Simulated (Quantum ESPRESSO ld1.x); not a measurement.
Problem. Fr LXXVI, 12 electrons, occupied as [Ne] 3s2 (the NIST ground configuration). Calculated with ld1.x of Quantum ESPRESSO 7.5: non-relativistic Kohn-Sham, LDA (Slater exchange, VWN5 correlation), spin-unpolarised, spherical densities, point nucleus; relativity is left out, which matters for an element this heavy. Some entries of the table are withheld. Estimate them.

orbital  occ.  eigenvalue (hartree)  <r^2> (bohr^2)  <r> (bohr)
1s          2            -3538.8440             (1)     0.01739
2s          2             -802.7888        0.006041         (2)
2p          6             -787.1130        0.004425     0.06059
3s          2             -340.6153         0.03159         (3)

Solution. 
(1) 1s <r^2> (bohr^2): 0.0004037
(2) 2s <r> (bohr): 0.07190
(3) 3s <r> (bohr): 0.1668

Cost: the calculation behind this needed 0.99 s of wall time on one thread (processor not recorded).
